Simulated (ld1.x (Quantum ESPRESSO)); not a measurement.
PBE PAW dataset for neon (Ne), scalar-relativistic all-electron reference.

```json
{"Element": "neon", "Generator": "ld1.x (Quantum ESPRESSO) 7.5", "Type": "PAW", "Functional": "PBE", "Relativity": "scalar-relativistic", "Frozen core": "[He]", "Valence charge": "8", "Reference configuration": "2s2 2p5.5 (charge +0.5)", "Partial waves": "2s (bound): rcut 0.50, rcutus 0.60 bohr; 2s channel at -3.05 Ry: rcut 0.50, rcutus 0.60 bohr; 2p (bound): rcut 0.70, rcutus 0.95 bohr; 2p channel at -0.75 Ry: rcut 0.70, rcutus 0.95 bohr; 3d channel at 0.2 Ry: rcut 0.90, rcutus 0.95 bohr", "Local potential": "all-electron potential smoothed inside 0.45 bohr (lloc = -2)", "Core correction": "Bessel-smoothed model core inside 0.40 bohr", "Augmentation charge": "PSQ, radius 0.50 bohr"}
```

All-electron outer shells of the reference configuration (PBE, scalar-relativistic, ld1.x):

```json
{"shell": "2s", "level (eV)": "-45.58", "outermost node (bohr)": "0.22", "outermost maximum (bohr)": "0.68"}
{"shell": "2p", "level (eV)": "-22.31", "outermost node (bohr)": "–", "outermost maximum (bohr)": "0.61"}
```

Results:

```json
{
 "Largest excitation error": "+147 meV (all-electron minus pseudo) for 2s2 2p2, out of 6 test configurations",
 "Lowest eigenvalue of the overlap operator": "-2.38 (d channel); it is negative, so in a basis up to 400 Ry S is not positive definite and the file is unfit for use",
 "Density cutoff estimated by the generator": "2060 Ry"
}
```

The ghost test of this file was not conclusive. Its overlap operator is not positive definite in a basis up to 400 Ry (lowest eigenvalue d -2.38), so the file is unfit for use: the generalised eigenproblem breaks down once the basis is large enough, and its test numbers describe a broken file.

Generation and tests took about 2.1 s on one core of a shared server CPU.
